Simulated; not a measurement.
AlMe2F (C₂H₆AlF). The state is a triplet with charge 0. Geometry PBE-D4/def2-SVP, that of the neutral singlet; atoms count from 1.

```xyz
10

Al    0.163   -0.575    0.302
C     0.201   -0.546   -1.655
H     0.964    0.174   -2.023
H    -0.773   -0.207   -2.069
H     0.433   -1.538   -2.092
C    -0.310    0.938    1.449
H    -1.378    1.215    1.310
H     0.283    1.842    1.189
H    -0.156    0.723    2.525
F     0.572   -2.026    1.063
```

At PBE0-D4/def2-TZVP a singlet of charge 0 lies 5.71 eV below the triplet at the same geometry.

(1) Estimate the Mulliken populations from the PBE0/def2-TZVP orbitals of the program.

(2) Where does the spin sit?

(3) And the Mayer bond orders between heavy atoms (over 0.3)?

Results:

(1) 
```
atom  charge (e)  spin (α − β)
 Al1        0.15          1.10
  C2       -0.47          0.41
  H3        0.19          0.01
  H4        0.19          0.00
  H5        0.19          0.01
  C6       -0.47          0.41
  H7        0.19          0.01
  H8        0.18          0.00
  H9        0.19          0.01
 F10       -0.34          0.06
```
Mulliken values depend strongly on the basis.

(2) Summed by element: Al 1.10, C 0.82, H 0.03, F 0.06, of 2 unpaired in all. Largest on single atoms: Al1 1.10, C6 0.41, C2 0.41.

(3) Al1–C2 0.80 (1.96 Å); Al1–C6 0.80 (1.96 Å); Al1–F10 1.04 (1.69 Å).
